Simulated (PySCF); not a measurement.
Compound: C3H16Si4.
Atom-mapped SMILES: `[CH3:1][SiH2:2][C@H:3]([SiH3:4])[SiH2:5][CH2:6][SiH3:7]` (hydrogens: H8, H9, H10 on C1; H11, H12 on Si2; H13 on C3; H14, H15, H16 on Si4; H17, H18 on Si5; H19, H20 on C6; H21, H22, H23 on Si7)

The calculation used core-valence-separated Tamm–Dancoff BHandHLYP/aug-pcX-1 (pcseg-1 on H, def2-SVPD on Si) in PySCF, non-relativistic, gas phase, PBE0-D3(BJ)/def2-SVP geometry.

Computed carbon K-edge spectrum, Gaussian lines of 0.3 eV full width, highest printed point 100; it ends one width below the last computed root. BHandHLYP without relativity tends to put these K edges a few eV too low, so spacings mean more than positions.

```json
{"photon energy (eV)": "284.6", "absorption": "0"}
{"photon energy (eV)": "284.7", "absorption": "1"}
{"photon energy (eV)": "284.8", "absorption": "3"}
{"photon energy (eV)": "284.9", "absorption": "9"}
{"photon energy (eV)": "285.0", "absorption": "14"}
{"photon energy (eV)": "285.1", "absorption": "11"}
{"photon energy (eV)": "285.2", "absorption": "7"}
{"photon energy (eV)": "285.3", "absorption": "10"}
{"photon energy (eV)": "285.4", "absorption": "26"}
{"photon energy (eV)": "285.5", "absorption": "50"}
{"photon energy (eV)": "285.6", "absorption": "61"}
{"photon energy (eV)": "285.7", "absorption": "64"}
{"photon energy (eV)": "285.8", "absorption": "83"}
{"photon energy (eV)": "285.9", "absorption": "100"}
{"photon energy (eV)": "286.0", "absorption": "95"}
```

Problem. Assign the maxima to core holes.

Solution. 2 maxima:
- 285.0 eV: C3 (sp3 carbon bound to silicon), 285.01 eV, f = 0.009, 70 % of the height at the exact maximum; C6 (sp3 carbon bound to silicon), 285.00 eV, f = 0.003, 20 % of the height at the exact maximum
- 285.9 eV: C1 (Si-methyl carbon), 285.94 eV, f = 0.031, 33 % of the height at the exact maximum; C1 (Si-methyl carbon), 285.86 eV, f = 0.031, 31 % of the height at the exact maximum; C6 (sp3 carbon bound to silicon), 285.87 eV, f = 0.022, 22 % of the height at the exact maximum

Further lines of some strength in the range: C3, 285.43 eV, f = 0.005; C6, 285.57 eV, f = 0.030; C3, 285.58 eV, f = 0.019.

Roots within 0.03 eV on the same or equivalent atoms count as one line; shares under 12 % aren't listed.

Vibrational structure and lifetime widths aren't in the curve. The ionisation threshold wasn't computed; near and above it a finite basis only mimics Rydberg series and continuum.

Conformer computed: `[CH3:1][SiH2:2][C@H:3]([SiH3:4])[SiH2:5][CH2:6][SiH3:7]`: C1–Si2–C3–Si4 65°, Si2–C3–Si5–C6 -56°, C3–Si5–C6–Si7 -56°.

One conformer stands for the species.

Run time: the PySCF run behind this (23 atoms in its input) took 72 s on one thread of Arm Neoverse N1, with a peak memory of 1.2 GiB. The host was shared with other jobs, which can slow a run.
